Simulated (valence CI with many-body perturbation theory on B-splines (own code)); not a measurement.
# Forbidden lines of Bk¹⁴⁺

Level of theory: configuration interaction combined with many-body perturbation theory (CI+MBPT): five valence electrons over a frozen Dirac-Fock core [Xe] 4f14 5d10, a basis of 7 s, 7 p, 7 d, 7 f, 4 g, 2 h functions for each j, with the one-electron correlation potential Σ1 (screened to all orders), the two-electron term Σ2, the three-electron term Σ3, Breit, model QED; selected single and double excitations, second order for the rest, scaled by the run's own slope (own B-spline code, finite nucleus).

No measured spectrum was set against this ion. As an estimate, terms of the open shell hold to a few per cent of their energy, and close levels can change places; configurations with another count of f electrons can be misplaced by thousands of cm⁻¹. Among the levels kept, up to 1600 cm⁻¹ of a level comes from second order outside the variational space, and about a tenth of that is noise between levels of different J, which matters for small intervals. The lowest computed level is not the ground level that NIST lists (°, for many ions itself from theory).

Lines 1 to 50 of 120 in falling wavelength, among levels below 358950 cm⁻¹, chosen from the decays that carry over 1 % of a level's rate. Wavelengths and rates use the calculated energies, so an error of 2000 cm⁻¹ moves a line at 23370 Å by 47 % and its rate by three times that or more. Weak lines are less certain than strong ones. Lines between different terms over intervals too small for the method are left out, as are lines whose strength nearly cancels. Branching is blank where the lifetime is uncertain.

Levels are named by their leading jj configuration (3d3/2^4 stands for four electrons in 3d with j = 3/2), which in mixed levels can hold well under half, so a name can repeat and another be missing. Letters in brackets count levels of one name in rising energy.

| λ vac (Å) | Upper | Lower | Type | A (s⁻¹) | Branch % |
| --- | --- | --- | --- | --- | --- |
| 23370 | (5f5/2 5f7/2 6s^2 6p1/2) J=3/2 [b] | (5f5/2 5f7/2 6s^2 6p1/2) J=5/2 [b] | M1 | 7.54e-01 | 1.0 |
| 20730 | (5f5/2 5f7/2 6s^2 6p1/2) J=3/2 [b] | (5f5/2 5f7/2 6s^2 6p1/2) J=1/2 | M1 | 7.42e-01 | 1.0 |
| 19190 | (5f5/2 5f7/2 6s^2 6p1/2) J=1/2 | (5f5/2^2 6s^2 6p1/2) J=1/2 | M1 | 2.44e+00 | 28.9 |
| 16760 | (5f5/2 5f7/2 6s^2 6p1/2) J=1/2 | (5f5/2 5f7/2 6s^2 6p1/2) J=3/2 [a] | M1 | 2.50e+00 | 29.7 |
| 16570 | (5f7/2^2 6s^2 6p1/2) J=11/2 | (5f5/2 5f7/2 6s^2 6p1/2) J=9/2 [b] | M1 | 1.97e+00 | 3.9 |
| 15600 | (5f5/2 5f7/2 6s^2 6p1/2) J=9/2 [b] | (5f5/2 5f7/2 6s^2 6p1/2) J=7/2 [a] | M1 | 1.48e+00 | 1.4 |
| 11360 | (5f5/2 5f7/2 6s^2 6p1/2) J=9/2 [a] | (5f5/2^2 6s^2 6p1/2) J=7/2 | M1 | 1.01e+01 | 20.9 |
| 9966 | (5f5/2 5f7/2 6s^2 6p1/2) J=3/2 [b] | (5f5/2^2 6s^2 6p1/2) J=1/2 | M1 | 1.46e+01 | 19.9 |
| 9268 | (5f5/2 5f7/2 6s^2 6p1/2) J=3/2 [b] | (5f5/2 5f7/2 6s^2 6p1/2) J=3/2 [a] | M1 | 9.08e-01 | 1.2 |
| 9105 | (5f7/2^2 6s^2 6p1/2) J=7/2 | (5f5/2 5f7/2 6s^2 6p1/2) J=7/2 [b] | M1 | 1.02e+01 | 3.2 |
| 8970 | (5f5/2 5f7/2 6s^2 6p1/2) J=3/2 [a] | (5f5/2 5f7/2 6s^2 6p1/2) J=5/2 [a] | M1 | 9.63e+00 | 11.4 |
| 8923 | (5f5/2 5f7/2 6s^2 6p1/2) J=5/2 [a] | (5f5/2^2 6s^2 6p1/2) J=3/2 | M1 | 2.42e+01 | 31.9 |
| 8305 | (5f5/2 5f7/2 6s^2 6p1/2) J=7/2 [b] | (5f5/2 5f7/2 6s^2 6p1/2) J=7/2 [a] | M1 | 2.19e+00 | 1.3 |
| 8233 | (5f5/2 5f7/2 6s^2 6p1/2) J=7/2 [a] | (5f5/2^2 6s^2 6p1/2) J=5/2 | M1 | 2.71e+01 | 16.2 |
| 8100 | (5f5/2^2 5f7/2 6s^2) J=11/2 [a] | (5f5/2^3 6s^2) J=9/2 | M1 | 6.80e+01 |  |
| 7816 | (5f7/2^2 6s^2 6p1/2) J=3/2 | (5f5/2 5f7/2 6s^2 6p1/2) J=3/2 [b] | M1 | 5.32e+00 | 2.4 |
| 7288 | (5f7/2^2 6s^2 6p1/2) J=9/2 | (5f5/2 5f7/2 6s^2 6p1/2) J=7/2 [b] | M1 | 7.09e+00 | 2.1 |
| 7162 | (5f7/2^2 6s^2 6p1/2) J=5/2 | (5f5/2 5f7/2 6s^2 6p1/2) J=3/2 [b] | M1 | 1.99e+01 | 6.3 |
| 7064 | (5f5/2^2 6s^2 6p1/2) J=7/2 | (5f5/2^2 6s^2 6p1/2) J=9/2 | M1 | 1.39e+00 | 2.9 |
| 6838 | (5f7/2^2 6s^2 6p1/2) J=11/2 | (5f5/2 5f7/2 6s^2 6p1/2) J=9/2 [a] | M1 | 3.23e+01 | 63.1 |
| 6800 | (5f5/2 5f7/2 6s^2 6p1/2) J=5/2 [a] | (5f5/2^2 6s^2 6p1/2) J=5/2 | M1 | 3.49e+00 | 4.6 |
| 6517 | (5f5/2 5f7/2 6s^2 6p1/2) J=13/2 | (5f5/2 5f7/2 6s^2 6p1/2) J=11/2 [a] | M1 | 6.44e+01 | 100.0 |
| 6027 | (5f5/2 5f7/2 6s^2 6p1/2) J=11/2 [b] | (5f7/2^2 6s^2 6p1/2) J=11/2 | M1 | 1.37e+01 | 12.3 |
| 6019 | (5f7/2^2 6s^2 6p1/2) J=7/2 | (5f5/2 5f7/2 6s^2 6p1/2) J=9/2 [b] | M1 | 4.37e+00 | 1.4 |
| 5857 | (5f7/2^2 6s^2 6p1/2) J=3/2 | (5f5/2 5f7/2 6s^2 6p1/2) J=5/2 [b] | M1 | 6.52e+00 | 2.9 |
| 5762 | (5f7/2^2 6s^2 6p1/2) J=13/2 | (5f5/2 5f7/2 6s^2 6p1/2) J=13/2 | M1 | 3.38e+01 | 12.2 |
| 5750 | (5f5/2 5f7/2 6s^2 6p1/2) J=9/2 [b] | (5f5/2^2 6s^2 6p1/2) J=7/2 | M1 | 5.10e+01 | 47.8 |
| 5676 | (5f7/2^2 6s^2 6p1/2) J=3/2 | (5f5/2 5f7/2 6s^2 6p1/2) J=1/2 | M1 | 2.42e+01 | 10.7 |
| 5495 | (5f5/2^3 6s^2) J=9/2 | (5f7/2^2 6s^2 6p1/2) J=9/2 | M1 | 1.02e+00 | 1.2 |
| 5482 | (5f7/2^2 6s^2 6p1/2) J=5/2 | (5f5/2 5f7/2 6s^2 6p1/2) J=5/2 [b] | M1 | 6.12e+01 | 19.2 |
| 5167 | (5f7/2^2 6s^2 6p1/2) J=9/2 | (5f5/2 5f7/2 6s^2 6p1/2) J=9/2 [b] | M1 | 4.27e+01 | 12.4 |
| 5032 | (5f5/2^2 6s^2 6p1/2) J=9/2 | (5f7/2 6s^2 6p1/2^2) J=7/2 | M1 | 7.00e-02 | 24.5 |
| 4946 | (5f5/2 5f7/2 6s^2 6p1/2) J=5/2 [b] | (5f5/2 5f7/2 6s^2 6p1/2) J=7/2 [a] | M1 | 6.68e+00 | 2.0 |
| 4886 | (5f7/2^2 6s^2 6p1/2) J=7/2 | (5f5/2 5f7/2 6s^2 6p1/2) J=5/2 [a] | M1 | 8.48e+01 | 26.2 |
| 4660 | (5f7/2 6s^2 6p1/2^2) J=7/2 | (5f5/2 6s^2 6p1/2^2) J=5/2 | M1 | 1.21e+02 | 100.0 |
| 4534 | (5f5/2 5f7/2 6s^2 6p1/2) J=11/2 [a] | (5f5/2^2 6s^2 6p1/2) J=9/2 | M1 | 2.46e+02 | 100.0 |
| 4473 | (5f5/2 5f7/2 6s^2 6p1/2) J=3/2 [a] | (5f5/2^2 6s^2 6p1/2) J=3/2 | M1 | 3.73e+01 | 44.1 |
| 4420 | (5f5/2 5f7/2 6s^2 6p1/2) J=11/2 [b] | (5f5/2 5f7/2 6s^2 6p1/2) J=9/2 [b] | M1 | 8.84e+00 | 7.9 |
| 4356 | (5f5/2 5f7/2 6s^2 6p1/2) J=9/2 [a] | (5f5/2^2 6s^2 6p1/2) J=9/2 | M1 | 3.70e+01 | 76.6 |
| 4343 | (5f5/2 5f7/2 6s^2 6p1/2) J=7/2 [b] | (5f5/2^2 6s^2 6p1/2) J=7/2 | M1 | 1.81e+01 | 10.5 |
| 4343 | (5f7/2^2 6s^2 6p1/2) J=7/2 | (5f5/2 5f7/2 6s^2 6p1/2) J=7/2 [a] | M1 | 2.35e+01 | 7.3 |
| 4240 | (5f7/2^2 6s^2 6p1/2) J=3/2 | (5f5/2 5f7/2 6s^2 6p1/2) J=3/2 [a] | M1 | 1.33e+02 | 58.7 |
| 4134 | (5f5/2 5f7/2 6s^2 6p1/2) J=7/2 [b] | (5f5/2^2 6s^2 6p1/2) J=5/2 | M1 | 1.02e+02 | 59.4 |
| 4040 | (5f7/2^2 6s^2 6p1/2) J=5/2 | (5f5/2 5f7/2 6s^2 6p1/2) J=3/2 [a] | M1 | 2.32e+01 | 7.3 |
| 3978 | (5f5/2 5f7/2 6s^2 6p1/2) J=7/2 [a] | (5f5/2^2 6s^2 6p1/2) J=9/2 | M1 | 8.58e+00 | 5.1 |
| 3882 | (5f7/2^2 6s^2 6p1/2) J=9/2 | (5f5/2 5f7/2 6s^2 6p1/2) J=7/2 [a] | M1 | 1.49e+02 | 43.1 |
| 3868 | (5f5/2 5f7/2 6s^2 6p1/2) J=3/2 [a] | (5f5/2^2 6s^2 6p1/2) J=5/2 | M1 | 4.17e+00 | 4.9 |
| 3785 | (5f7/2^2 6s^2 6p1/2) J=5/2 | (5f5/2 5f7/2 6s^2 6p1/2) J=7/2 [b] | M1 | 7.66e+00 | 2.4 |
| 3579 | (5f7/2^2 6s^2 6p1/2) J=9/2 | (5f5/2 5f7/2 6s^2 6p1/2) J=9/2 [a] | M1 | 9.00e+01 | 26.2 |
| 3531 | (5f5/2 5f7/2 6s^2 6p1/2) J=1/2 | (5f5/2^2 6s^2 6p1/2) J=3/2 | M1 | 3.22e+00 | 38.3 |

The calculation behind this took 22 min on one thread of Intel Xeon at 2.3 GHz. The host was shared, so the time is rough.
